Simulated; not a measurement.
Task: Coulomb parameter of the 6d shell of neutral seaborgium in the model configuration [Rn] 5f14 6d2 7s2 7p2, as a second difference U = [E(n + 0.5) + E(n - 0.5) - 2 E(n)] / (0.5)^2 with all orbitals relaxed. "Bare": the charge of the atom changes with n. "Screened": the 7p shell takes up the change at fixed total charge, which measures U(6d,6d) + U(7p,7p) - 2 U(6d,7p). Method: Dirac Kohn-Sham, PBE, spin-unpolarised, spherical densities, point nucleus; open shells are shared between the two j in proportion to 2j + 1; computed with a radial shooting solver on a logarithmic mesh with Libxc functionals. Estimate both.

Result: U(bare) = 7.659 eV, U(screened by 7p) = 1.384 eV. The step up makes a negative ion, whose loosely bound charge lowers the bare value.

Timing: 5 timed runs behind this took 0.33 to 0.34 s of wall time each (median 0.33 s), on one thread (processor not recorded).
